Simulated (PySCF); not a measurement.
Isomers of C6H13PSi2, mass 172.029 u with the commonest isotopes. Level of theory: PBE0/pcSseg-1 in PySCF (dipole) on a GFN2-xTB geometry, gas phase. One conformer each, none proved a minimum here; rigid rotors.

Task: Order these by rotational constant A, smallest first.
A. `c1([pH]c(c(C)c1C)[SiH3])[SiH3]`
B. `[CH2:1]=[C:2]([CH3:3])[C:4]#[C:5][SiH2:6][PH:7][SiH2:8][CH3:9]` with C5–Si6–P7–Si8 144°, Si6–P7–Si8–C9 74°
C. `[CH2:1]=[CH:2][CH2:3][C:4]#[C:5][SiH2:6][PH:7][SiH2:8][CH3:9]` with C1–C2–C3–C4 -3°, C5–Si6–P7–Si8 153°, Si6–P7–Si8–C9 72°

Result: A (1617 MHz), B (2795 MHz), C (2935 MHz).

Task: Order these by rotational constant C, largest first.
A. `[CH2:1]=[CH:2][CH2:3][C:4]#[C:5][SiH2:6][PH:7][SiH2:8][CH3:9]` with C1–C2–C3–C4 -3°, C5–Si6–P7–Si8 153°, Si6–P7–Si8–C9 72°
B. `[CH2:1]=[C:2]([CH3:3])[C:4]#[C:5][SiH2:6][PH:7][SiH2:8][CH3:9]` with C5–Si6–P7–Si8 144°, Si6–P7–Si8–C9 74°
C. `[pH]1c([SiH3])c(C)c(c1[SiH3])C`

Result: C (482.9 MHz), B (290.3 MHz), A (284.1 MHz).

Task: Order these by radius of gyration √(Σ m r²/M), smallest first.
A. `Cc1c([SiH3])[pH]c([SiH3])c1C`
B. `[CH2:1]=[C:2]([CH3:3])[C:4]#[C:5][SiH2:6][PH:7][SiH2:8][CH3:9]` with C5–Si6–P7–Si8 144°, Si6–P7–Si8–C9 74°
C. `[CH2:1]=[CH:2][CH2:3][C:4]#[C:5][SiH2:6][PH:7][SiH2:8][CH3:9]` with C1–C2–C3–C4 -3°, C5–Si6–P7–Si8 153°, Si6–P7–Si8–C9 72°

Result: A (2.480 Å), B (3.217 Å), C (3.270 Å).

```tsv
SMILES	point group	Ia (u·Å²)	Ib (u·Å²)	Ic (u·Å²)	κ	μa (D)	μb (D)	μc (D)
C=C(C)C#C[SiH2]P[SiH2]C	C1	180.85	1638.07	1740.74	-0.99	0.48	0.20	0.82
C=CCC#C[SiH2]P[SiH2]C	C1	172.17	1726.88	1778.87	-0.99	0.76	0.37	0.35
Cc1c([SiH3])[pH]c([SiH3])c1C	Cs	312.59	756.42	1046.49	-0.67	0.00	1.88	0.52
```

Run times: 3 timed runs behind this (PBE0/pcSseg-1 NMR shielding; inputs of 22 atoms) needed 1.7 to 2.6 min of wall time each, on one thread of Arm Neoverse N1 (where recorded). Some hosts were shared, so the times are rough.
